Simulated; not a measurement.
Isoelectronic series with 72 electrons, each ion in its NIST ground configuration. Method: scalar-relativistic Kohn-Sham, BLYP, spin-polarised, spherical densities, finite nucleus; open shells are filled with parallel spins first (spin-orbit coupling, left out, can overturn this in heavy ions); Fermi nuclear charge, rms radius of each element as measured or else 0.836 A^(1/3) + 0.57 fm; computed with a radial shooting solver on a logarithmic mesh with Libxc functionals. Total energies (hartree) and mean radii <r> (bohr) (* marks an orbital that is empty in some or all of the ions):

ion,configuration,E (hartree),5d down*,5d up,6s down*
Hf,[Xe] 4f14 5d2 6s2,-15077.0951,2.618,2.474,3.524
Ir5+,[Xe] 4f14 5d4,-17819.3769,1.441,1.427,2.188
Fr15+,[Xe] 4f14 5d4,-24177.8694,0.9133,0.9117,1.362
U20+,[Xe] 4f14 5d4,-27824.5838,0.7877,0.7870,1.161
Bk25+,[Xe] 4f14 5d4,-31811.7509,0.6955,0.6951,1.013
No30+,[Xe] 4f14 5d4,-36165.0067,0.6240,0.6238,0.8977
Bh35+,[Xe] 4f14 5d4,-40919.1653,0.5665,0.5664,0.8044

Estimate the row of Pb10+ ([Xe] 4f14 5d4).

Answer. E (hartree) -20848.6492; 5d down* 1.101; 5d up 1.097; 6s down* 1.660.

Cost: 8 timed runs behind this needed 0.21 to 0.25 s of wall time each (median 0.23 s), on one thread (processor not recorded).
